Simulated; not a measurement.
Values are calculated unless marked as measured or tabulated.
Se IV, configuration [Ar] 3d10 4s2 4p1.

Level of theory: scalar-relativistic Kohn-Sham, B86b exchange with PBE correlation, spin-unpolarised, spherical densities, finite nucleus; Fermi nuclear charge, rms radius 4.14 fm (a radial shooting solver on a logarithmic mesh with Libxc functionals).

Energy parts (hartree):
total: -2428.08859
kinetic: 2477.78726
electron-nucleus: -5812.09133
Hartree: 993.43718
exchange-correlation: -87.22169

Orbitals (lengths in bohr, moments of r in powers of bohr; r(90%) holds 90 % of the orbital's charge):
orbital  occ.  eigenvalue (hartree)   <1/r>  r(90%)
1s          2             -461.0002   34.56  0.0788
2s          2             -60.42468   7.633   0.303
2p          6             -53.31184   7.476   0.279
3s          2              -9.18862   2.489   0.855
3p          6              -6.96293   2.337   0.901
3d         10              -3.28830   2.039    1.04
4s          2              -1.81450  0.8079    2.39
4p          1              -1.33978  0.6947    2.78

The highest occupied level is 4p at -36.457 eV. For comparison, the ionisation energy in NIST's Atomic Spectra Database is 42.947 eV (measured). In exact Kohn-Sham theory the highest level is minus the ionisation energy, but local and semilocal functionals leave it too shallow, through self-interaction and a potential that decays too fast; potentials with the right tail come closer. Summed over all electrons, <r^2> = 18.50 bohr^2, which gives a Langevin (diamagnetic) susceptibility term of -14.7 x 10^-6 cm^3/mol. The density falls to 0.001 e/bohr^3 at r = 3.27 bohr. The electron density at the nucleus is 4.031e+04 e/bohr^3 (large components only).

Beside tabulated values, note that spin-unpolarised runs miss the spin-polarisation part of the exchange energy of open shells.

Timing: the calculation behind this took 0.09 s on one thread (processor not recorded).
